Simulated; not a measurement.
The berkelium ion Bk2+, configuration [Hg] 5f9 6p5.75 6d0.25 (fractional occupations, a model configuration).

Calculated with a radial shooting solver on a logarithmic mesh with Libxc functionals: scalar-relativistic Kohn-Sham, SCAN, spin-polarised, spherical densities, finite nucleus; open shells are filled with parallel spins first (spin-orbit coupling, left out, can overturn this in heavy ions); meta-GGA in the generalised Kohn-Sham scheme; Fermi nuclear charge, rms radius 5.82 fm (estimated from 0.836 A^(1/3) + 0.57 fm).

Energy parts (eV):
part                       energy
total                  -872182.12
kinetic                1048984.50
electron-nucleus      -2227866.48
Hartree                 320881.04
exchange-correlation    -14181.18

Orbitals (lengths in bohr, moments of r in powers of bohr; r(max) is where P^2 peaks):
orbital  occ.  eigenvalue (eV)      <r>       <r^4>    r(max)
1s up       1        -132210.8  0.01260   1.472e-07  0.007358
1s down     1        -132210.8  0.01260   1.472e-07  0.007358
2s up       1        -25285.39  0.05282  0.00001958   0.04441
2s down     1        -25285.33  0.05282  0.00001958   0.04441
2p up       3        -20600.24  0.04999  0.00001888   0.03856
2p down     3        -20600.19  0.04999  0.00001888   0.03856
3s up       1        -6519.315   0.1364   0.0006877    0.1261
3s down     1        -6518.774   0.1364   0.0006877    0.1261
3p up       3        -5230.329   0.1419   0.0008569    0.1302
3p down     3        -5229.704   0.1419   0.0008568    0.1302
3d up       5        -4197.068   0.1295   0.0006687    0.1069
3d down     5        -4196.501   0.1295   0.0006686    0.1069
4s up       1        -1730.745   0.2937     0.01350    0.2802
4s down     1        -1730.288   0.2937     0.01350    0.2803
4p up       3        -1309.248   0.3184     0.01924    0.3018
4p down     3        -1308.846   0.3184     0.01923    0.3018
4d up       5        -914.1451   0.3297     0.02389    0.3045
4d down     5        -913.6497   0.3297     0.02386    0.3045
4f up       7        -508.4605   0.3216     0.02537    0.2622
4f down     7        -507.6735   0.3215     0.02529    0.2623
5s up       1        -404.8752   0.6026      0.2291    0.5748
5s down     1        -402.7475   0.6018      0.2284    0.5743
5p up       3        -271.9804   0.6796      0.3803    0.6420
5p down     3        -269.3187   0.6791      0.3811    0.6405
5d up       5        -139.0369   0.7880      0.7468    0.7172
5d down     5        -135.9911   0.7888      0.7550    0.7152
6s up       1         -69.8033    1.335       5.728     1.216
6s down     1         -68.0907    1.336       5.770     1.211
6p up       3         -39.4585    1.670       14.64     1.469
6p down  2.75         -37.5048    1.680       15.23     1.479
5f up       7         -19.4418    1.204       6.950    0.8994
5f down     2         -16.3592    1.237       8.436    0.9041
6d up    0.25         -13.9632    2.571       96.58     2.090

The highest occupied level is 6d up at -13.963 eV. The electron density at the nucleus is 1.054e+07 e/bohr^3 (large components only). Spin moment in Bohr magnetons: 5.5. Summed over all electrons, <r^2> = 55.53 bohr^2, which gives a Langevin (diamagnetic) susceptibility term of -44 x 10^-6 cm^3/mol.

Empty levels of this run are not shown, since the potential may be unsettled where no density lies.

Timing: the calculation behind this took 0.37 s on one thread (processor not recorded).
